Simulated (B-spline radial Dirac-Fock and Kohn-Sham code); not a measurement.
# Core and valence levels of Md⁸⁶⁺

System: mendelevium as Md⁸⁶⁺ in the configuration [Ne] 3s2 3p3; nuclear rms radius 5.8921 fm (A = 258).

The computed values come from an atomic code on a B-spline grid: ΔSCF Dirac-Fock with Breit, self-energy and vacuum polarisation, finite nucleus, configuration average. The model has no electron correlation. Energies are counted from the vacuum level. Subshells whose hole state is unreliable or did not converge are left out.

All terms are in eV, carry their sign (relaxation lowers the binding energy) and add up to the binding energy; ⟨r⟩ is the mean radius of the orbital in the initial state.

| subshell | −ε (Koopmans) | relaxation | Breit | QED | binding energy | ⟨r⟩ (bohr) |
| --- | --- | --- | --- | --- | --- | --- |
| K | 155396.2 | -40.24 | -657.14 | -360.20 | 154338.6 | 0.012 |
| L1 | 36959.7 | -7.49 | -83.95 | -65.21 | 36803.0 | 0.048 |
| L3 | 29804.8 | -7.07 | -64.15 | -10.01 | 29723.6 | 0.050 |
| M1 | 14726.9 | -0.80 | -21.19 | -17.40 | 14687.5 | 0.120 |
| M2,3 | 13283.3 | -0.80 | -21.80 | -3.46 | 13257.2 | 0.128 |

For the deepest level, K (1s), the Breit terms make up -0.426 % of the binding energy, QED -0.233 % and orbital relaxation -0.026 %.

Going to the tabulated ground configuration of the next ion removes an electron from M2,3 (3p), computed at 13257.2 eV. NIST lists 12680 ± 240 eV as the ionisation energy of this species (theoretical), -577.19 eV from the computed value. Where a p, d or f shell is open in either ion the computed value averages over both j values and all terms, while the table refers to the lowest levels; that difference holds spin-orbit splitting (largest in heavy or highly charged ions), term energies where several electrons share open shells, and correlation, and it can reach 10 % or more.
